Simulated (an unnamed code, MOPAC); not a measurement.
cubic cage (HSiO1.5)7(vinylSiO1.5), neutral singlet in the gas phase. 

Cartesian coordinates (Å):
```xyz
32

Si     1.7104     0.1776     1.1863
Si    -0.5958     2.3887     1.0252
Si    -2.8088     0.0935     1.0933
Si    -0.5116    -2.1145     1.2381
Si     1.7568     0.0412    -2.0087
Si    -0.5423     2.2454    -2.1591
Si    -2.7516    -0.0550    -2.0927
Si    -0.4514    -2.2592    -1.9484
O      0.7704     1.5330     1.4104
O      0.8245    -1.1833     1.5524
O      2.1827     0.1252    -0.4090
O     -1.9462     1.4843     1.3698
O     -0.5820     2.7829    -0.5888
O     -1.8927    -1.2307     1.5003
O     -3.2423     0.0072    -0.5075
O     -0.4738    -2.6479    -0.3340
O      0.8396     1.3635    -2.4220
O      0.8940    -1.3499    -2.2924
O     -1.8771     1.3059    -2.4667
O     -1.8227    -1.4087    -2.3414
H     -0.6336     3.6344     1.8240
H     -4.0327     0.1083     1.9255
H     -0.5078    -3.2846     2.1453
H      2.9813     0.0267    -2.8402
H     -0.5522     3.4119    -3.0700
H     -3.9444    -0.1192    -2.9665
H     -0.4110    -3.5057    -2.7453
C      3.1917     0.2423     2.2868
C      3.4421    -0.6961     3.2210
H      3.8957     1.0863     2.1704
H      2.7626    -1.5531     3.3664
H      4.3285    -0.6507     3.8767
```
Charge 0, spin multiplicity 1.

All levels are single points at this geometry (PBE-D3(BJ)/def2-SVP); Pople sets use spherical d functions. Orbital energies aren't observables, and empty levels follow the basis.

| level | HOMO (eV) | LUMO (eV) | gap (eV) | dipole (D) | vertical IE, Delta-SCF (eV) |
|---|---|---|---|---|---|
| PBE-D3(BJ)/def2-SVP in the unnamed code | -7.02 | -1.64 | 5.38 | 1.12 | – |
| PBE0-D3(BJ)/def2-SVP in the unnamed code | -8.22 | -0.61 | 7.61 | 1.14 | – |
| AM1 in MOPAC | -10.33 | 0.79 | 11.12 | 0.70 | – |
| PM3 in MOPAC | -7.68 | 2.14 | 9.82 | 0.30 | – |
| PM6 in MOPAC | -10.26 | -0.02 | 10.24 | 0.98 | – |
| PM7 in MOPAC | -10.27 | -0.05 | 10.22 | 1.01 | – |

The unnamed code is an electronic-structure program.
